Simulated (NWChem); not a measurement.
```tsv
	SMILES	formula	geometry optimised at
A	[OH][Sr][SH]	SrH2SO	PBE0/def2-SVP
B	[HfH3][SH]	HfH4S	PBE0/def2-SVP
C	N#C/C=C\I	C3H2IN	PBE-D3(BJ)/def2-SVP
D	[OH][Ag]<-[OH2]	AgH3O2	PBE0/def2-SVP
```

Rank by lowest singlet excitation energy, lowest first, as NWChem gives it at BHandHLYP/def2-SVP, TDA; def2 core potentials past Kr. Flexible species stand in one conformer each, which need not be the lowest.

A (3.40 eV), D (4.13 eV), B (4.70 eV), C (5.16 eV)
